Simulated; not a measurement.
Two isomers of C2H6ClFGe: A = `C[C](F)(Cl)[GeH3]`, B = `FC[CH](Cl)[GeH3]`.

Gas-phase electronic energies from the program, PBE0-D4/def2-TZVP geometries. CCSD(T)/CBS adds triple-zeta CCSD(T) − MP2 to the extrapolated MP2 energy (def2 sets, frozen cores). DFT in def2-TZVPP. B3LYP here is the variant with VWN-RPA as its local correlation; programs differ in this. For Ge outer-core shells are correlated without core-valence functions, which leaves a few kJ/mol of doubt a bond. Scalar relativity is left out up to krypton. One conformer a species, not always the lowest.

A:

Z-matrix (Å, degrees):
```
C
C 1 1.503
H 1 1.092 2 110.0
H 1 1.090 2 110.5 3 -120.3
H 1 1.093 2 109.4 3 119.6
F 2 1.375 1 108.7 3 -58.4
Cl 2 1.795 1 109.6 3 58.4
Ge 2 1.995 1 115.2 3 179.9
H 8 1.534 2 108.1 1 -60.1
H 8 1.531 2 108.2 1 179.3
H 8 1.538 2 107.9 1 59.1
```

B:

Z-matrix (Å, degrees):
```
C
C 1 1.500
F 1 1.379 2 111.3
H 1 1.096 2 109.3 3 -118.7
H 1 1.094 2 111.2 3 120.4
Ge 2 1.979 1 112.3 3 173.3
Cl 2 1.788 1 111.0 3 -65.4
H 2 1.091 1 109.6 3 51.7
H 6 1.540 2 109.1 1 -59.7
H 6 1.531 2 108.0 1 -179.7
H 6 1.534 2 108.5 1 60.1
```

Task: Which isomer does CCSD(T)/CBS put lower? Give the gap. (Best estimate.)

Result: the program gave: A, by 2.0 kcal/mol.

Task: Give E(B) − E(A) in kcal/mol with B3LYP, CCSD(T)/def2-TZVPP, B3LYP-D4, HF/def2-TZVPP, B2PLYP, PBE-D4, MP2/def2-TZVPP. (Best estimate.)

Result: The calculation gave: B3LYP 2.3, CCSD(T)/def2-TZVPP 1.8, B3LYP-D4 2.6, HF/def2-TZVPP 0.0, B2PLYP 2.1, PBE-D4 3.4, MP2/def2-TZVPP 1.8. None reverses the order clearly.

Largest T1 diagnostic: 0.011.

From PBE to PBE0 (25 % exact exchange), in def2-TZVPP and without D4, E(B) − E(A) moves by −1.0 kcal/mol. In def2-TZVPP, CCSD(T) changes the Hartree–Fock value by +1.7 kcal/mol (the triples alone add +0.5 kcal/mol) and MP2 changes it by +1.7 kcal/mol.

Wall-clock times of runs on species here (11 atoms): PBE-D4/def2-TZVPP single point (2 runs), 4.8 to 5.5 s each on 2 threads; CCSD(T)/def2-TZVPP single point (2 runs), 4.3 to 9.5 s each on one NVIDIA H100 GPU, with 2 threads; PBE0-D4/def2-TZVPP single point (2 runs), 6.5 to 7.5 s each on 2 threads; B3LYP-D4/def2-TZVPP single point (2 runs), 10 to 11 s each on 2 threads; PBE0-D4/def2-TZVP relaxation (2 runs), 12 to 23 s each on one NVIDIA H100 GPU, with 2 threads. The processor was AMD EPYC 7R13. The hosts and some GPUs were shared, so the times are rough. The program was a development build.
